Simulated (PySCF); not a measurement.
GeO, charge -1, doublet, at a GFN2-xTB geometry (a state made from the parent by changing its charge; the spin is typed, not shown lowest) (in this run its highest filled SCF level lies above zero, so its values depend strongly on the basis, on diffuse functions most of all); R2SCAN/cc-pVDZ (PySCF).

Starting point, a job that works:

Input for PySCF:
```python
from pyscf import gto, scf, dft

mol = gto.M(
    atom='''
Ge   -0.00000000   -0.00000000   -0.34203869
O     0.00000000    0.00000000    1.36815475
''',
    basis='cc-pvdz',
    charge=-1,
    spin=1,
    verbose=4,
)

mf = dft.UKS(mol)
mf.xc = 'r2scan'
mf.kernel()
```

It converges to -2152.13666 Eh.

Edit:
```diff
     atom='''
+Ge   -0.00000000   -0.00000000   -0.34203869
```

**Question.** What happens when this is run?

**Answer.** The line of atom 1 was pasted twice. The program stops before any SCF cycle: `RuntimeError: Ill geometry`.

Edit:
```diff
-O     0.00000000    0.00000000    1.36815475
+O     0.00000000    0.00000000    0.42754836
 ''',
```

**Question.** What happens when this is run?

**Answer.** Atom 2 was placed far too close to atom 1. The run ends without an error, but with the wrong result: -2147.05602 Eh against -2152.13666 Eh for the correct input (5.08 Eh). Signs: nuclear repulsion 176.03 Eh in place of 79.21 Eh; <S^2> 1.76 in place of 0.75.

Edit:
```diff
     charge=-1,
-    spin=1,
 )
```

**Question.** What does the program do after this edit?

**Answer.** spin was left out for an open shell. The program stops before any SCF cycle: `RuntimeError: Electron number 41 and spin 0 are not consistent`.

Edit:
```diff
     atom='''
-Ge   -0.00000000   -0.00000000   -0.34203869
+Ge   -0,00000000   -0.00000000   -0.34203869
```

**Question.** What does the program do after this edit?

**Answer.** A coordinate of atom 1 has a decimal comma. The run ends without an error, but with the wrong result: -2151.99380 Eh against -2152.13666 Eh for the correct input (89.6 kcal/mol). Signs: nuclear repulsion 99.02 Eh in place of 79.21 Eh.
